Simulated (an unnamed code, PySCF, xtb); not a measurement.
Stretching the Ge2–H3 bond in BGeH5 (SMILES [BH2][GeH3]) (multiplicity 1 held, fragments rigid). Energies count from the point at 1.540 Å.
Geometry at that point (charge 0, multiplicity 1):
| atom | x (Å) | y (Å) | z (Å) |
|---|---|---|---|
| B | -1.6845 | -0.0898 | -0.3881 |
| Ge | 0.3243 | 0.0133 | 0.0725 |
| H | 1.1614 | -1.1822 | -0.4179 |
| H | 0.9348 | 1.2960 | -0.5323 |
| H | 0.5058 | 0.1201 | 1.6021 |
| H | -2.4052 | 0.7934 | -0.0463 |
| H | -2.1530 | -1.0048 | -0.9863 |

```csv
level,energy at R = 4.927 Å (kJ/mol),cost
GFN2-xTB,401.4,-
R-HF/3-21G,715.6,-
U-HF/LANL2DZ,278.1,-
R-HF/cc-pVTZ,674.2,-
U-HF/cc-pVTZ,286.5,-
R-PBE/cc-pVTZ,463.6,×1
U-PBE/cc-pVTZ,354.7,-
R-r2SCAN/cc-pVTZ,501.2,×2
U-r2SCAN/cc-pVTZ,358.6,-
R-B3LYP/LANL2DZ,528.9,-
U-B3LYP/LANL2DZ,363.9,-
R-B3LYP/cc-pVTZ,506.6,×0.9
U-B3LYP/cc-pVTZ,365.9,-
R-wB97X-V/cc-pVTZ,631.9,×2
U-wB97X-V/cc-pVTZ,375.3,-
R-MP2/cc-pVTZ,507.7,-
U-MP2/cc-pVTZ,354.5,-
R-SCS-MP2/cc-pVTZ,476.3,-
U-SCS-MP2/cc-pVTZ,366.3,-
R-CCSD/cc-pVTZ,409.6,-
U-CCSD/cc-pVTZ,364.3,-
R-CCSD(T)/cc-pVTZ,311.2,×7
U-CCSD(T)/cc-pVTZ,365.1,-
"CASSCF(2,2)/cc-pVTZ",327.9,-
"SC-NEVPT2 on CASSCF(2,2)/cc-pVTZ",351.6,-
"FIC-NEVPT4(SD) on CASSCF(2,2)/cc-pVTZ",363.5,-
"FIC-MRCISD on CASSCF(2,2)/cc-pVTZ",361.8,-
"FIC-MRCISD+Q on CASSCF(2,2)/cc-pVTZ",365.7,-
```

The rows run from 278.1 (U-HF/LANL2DZ) to 715.6 kJ/mol (R-HF/3-21G). In cc-pVTZ the value moves U-HF 286.5, U-MP2 354.5, U-CCSD 364.3, U-CCSD(T) 365.1, a shift of 78.7 from U-HF to U-CCSD(T). Restricted coupled cluster breaks down at this stretch: R-CCSD ends too high (409.6) and R-CCSD(T) too low (311.2) beside U-CCSD(T) (365.1) and FIC-MRCISD+Q (365.7), a failure of the method on a closed-shell reference and not the bond's true energy. The 4 U-functionals in cc-pVTZ without D3 or D4 span 20.6, from U-PBE to U-wB97X-V.

R- and RO- levels are restricted; in cc, def2 and unpolarised 6-31G sets they are followed outwards from rest. U- levels take the lowest unrestricted solution at each point, which mixes spins at long bonds. Active spaces are followed from a long bond inwards. Curves can end on different states.

Frozen-core correlation. Filled d and f shells under p-block atoms count as core. Rows in 3-21G, LANL2DZ carry no dispersion term and start afresh at each structure; the Pople sets are all-electron and without relativity. LANL2DZ brings its own core potentials from Na on.

Doubts at one or more of the structures used: a restricted determinant that unrestricted orbitals would lower (R-HF/3-21G, R-HF/cc-pVTZ, R-PBE/cc-pVTZ, R-r2SCAN/cc-pVTZ, R-B3LYP/cc-pVTZ, R-wB97X-V/cc-pVTZ, R-MP2/cc-pVTZ, R-SCS-MP2/cc-pVTZ, R-CCSD/cc-pVTZ, R-CCSD(T)/cc-pVTZ); a spin-contaminated determinant (U-HF/LANL2DZ, U-HF/cc-pVTZ, U-PBE/cc-pVTZ, U-r2SCAN/cc-pVTZ, U-B3LYP/LANL2DZ, U-B3LYP/cc-pVTZ, U-wB97X-V/cc-pVTZ, U-MP2/cc-pVTZ, U-SCS-MP2/cc-pVTZ, U-CCSD/cc-pVTZ, U-CCSD(T)/cc-pVTZ); other coupled-cluster roots lie near (R-CCSD/cc-pVTZ, R-CCSD(T)/cc-pVTZ); T1 above 0.05 (R-CCSD/cc-pVTZ, R-CCSD(T)/cc-pVTZ).

Run with the unnamed code; PySCF for 3-21G rows, LANL2DZ rows; xtb for the GFN methods.  The GFN methods have no spin term and hold the electronic entropy of 300 K.

Costs are rough ratios of core time to R-PBE/cc-pVTZ (about 5 s over the structures, on one shared machine); a dash marks a level with no comparable run of its own.
